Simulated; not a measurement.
## One reagent, a row of partners

Four-centre ligand exchange: CH₄O ([CH3][OH]) meets different compounds of B. Each row is one chosen step, not always the lowest open to these reactants.

Gas-phase electronic energies, without zero-point energy, by CCSD(T) at an estimated basis limit (MP2 extrapolated from triple and quadruple zeta, plus CCSD(T) − MP2 in triple zeta); the program, def2-TZVPP and QZVPP, frozen cores, on PBE0-D4/def2-TZVP structures. Extrapolation: Hartree–Fock as exp(−7.88 √X), correlation as X^−2.97. All energies, in kJ/mol, count from the separated reactants, without counterpoise correction; the start and end structures are the complexes reached by relaxing down from the saddle, and deeper ones may exist. Brackets give SMILES, or, where every atom is bracketed, only which atoms are joined. Steps whose reference was doubtful or whose search ended elsewhere are left out.

| reactants | products | broken | formed | start structure | saddle | end structure | saddle by PBE-D4/TZ |
| --- | --- | --- | --- | --- | --- | --- | --- |
| CH₅B ([BH2][CH3]) + CH₄O ([CH3][OH]) | CH₅BO ([BH2][O][CH3]) + CH₄ | B–C, H–O | B–O, C–H | -64.6 | 60.9 | -158.4 | 24.0 |
| BH₂Br ([BH2][Br]) + CH₄O ([CH3][OH]) | CH₅BO ([BH2][O][CH3]) + HBr | B–Br, H–O | Br–H, B–O | -85.2 | -1.4 | -80.7 | -25.6 |
| BH₂Cl ([BH2][Cl]) + CH₄O ([CH3][OH]) | CH₅BO ([BH2][O][CH3]) + HCl | B–Cl, H–O | B–O, Cl–H | -77.4 | ? | -76.5 | -13.0 |
| BH₃S ([BH2][SH]) + CH₄O ([CH3][OH]) | CH₅BO ([BH2][O][CH3]) + H₂S | B–S, H–O | B–O, H–S | -43.8 | 32.6 | -58.1 | 0.7 |
| BF₃ ([F][B]([F])[F]) + CH₄O ([CH3][OH]) | CH₃BF₂O ([CH3][O][B]([F])[F]) + HF | B–F, H–O | B–O, F–H | -57.7 | 63.4 | -25.7 | 41.4 |

(1) Fit a straight line of the saddle against the PBE-D4 saddle to the 4 complete rows, and use it to predict the missing value.

(2) How do the PBE-D4 saddles lie against the coupled-cluster estimate?

No T1 diagnostic of these runs exceeds 0.015. The filled d shells of Br are correlated in sets not built for that, so values that involve them are less sure.

For scale, one of the runs: CCSD(T)/def2-TZVPP, 250 basis functions, launched by `dft run in.yaml --threads 4 --pin off --events-out ev --progress --plain --max-ram 9574MiB`. The run took 39 s on 4 CPU threads of an Intel Xeon 6975P-C (shared host), with 6.2 GiB of host memory at its peak.

## Answers

(1) Means: x̄ = 10.1, ȳ = 38.9. Σ(x − x̄)(y − ȳ) = 2571 and Σ(x − x̄)² = 2536, so the slope is 1.014 (correlation 0.97). For x = -13.0: y = 38.9 + 1.014 × (-13.0 − (10.1)) = 15.5 kJ/mol. The calculation gives 12.3 kJ/mol, so the line misses by 3.2 kJ/mol.

Above its own start structure that saddle lies 89.6 kJ/mol.

(2) All lower, by 22.0 to 36.8 kJ/mol.
